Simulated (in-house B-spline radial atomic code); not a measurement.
**Ionising Rn5+ with different functionals**

Computed with an all-electron radial atomic-structure program (B-spline basis): scalar-relativistic (spin-free X2C) Hamiltonian, Fermi nucleus of rms radius 5.6915 fm, spin-polarised at highest spin, spherical fractional occupations for the functionals, the average over the highest-spin determinants for Hartree-Fock. The ionisation energy is the difference of two self-consistent energies, [Xe] 4f14 5d10 6s2 6p1 → [Xe] 4f14 5d10 6s2, without Breit or QED terms; ε is the level of the shell that loses the electron (its least bound occupied spin orbital). There is no spin-orbit coupling in this Hamiltonian.

Hybrids are left out here: with spherical fractional occupations of an open shell their exact exchange keeps a self-interaction that integer-occupation calculations don't have.

| method | rung | ΔSCF (eV) | -ε(6p) (eV) |
| --- | --- | --- | --- |
| Hartree-Fock | Hartree-Fock | 60.22 | 60.43 |
| LDA VWN5 | LDA | 61.61 | 56.33 |
| LDA PW92 | LDA | 61.60 | 56.32 |
| LDA exchange-only | LDA | 60.29 | 55.08 |
| PBE | GGA | 61.14 | 55.93 |
| PBEsol | GGA | 61.20 | 56.03 |
| BLYP | GGA | 61.24 | 55.91 |
| RPBE | GGA | 60.97 | 55.80 |
| PW91 | GGA | 61.27 | 56.05 |
| BP86 | GGA | 61.30 | 56.12 |
| AM05 | GGA | 61.19 | 56.01 |
| OLYP | GGA | 60.96 | 55.83 |
| TPSS | meta-GGA | 60.86 | 55.77 |
| SCAN | meta-GGA | 61.22 | 56.06 |
| r2SCAN | meta-GGA | 60.85 | 55.98 |
| revTPSS | meta-GGA | 60.81 | 55.76 |

Q: How do they compare with the NIST value?

A: NIST lists 64 eV ± 2 (tabulated theory, ground level to ground level). Errors run from -3.78 to -2.39 eV; all lie within about twice that uncertainty, so the table can't rank the methods. Hartree-Fock also lacks correlation.

Time and hardware: 16 timed runs behind this needed 0.48 to 0.92 s of wall time each (median 0.56 s), on one thread (processor not recorded).
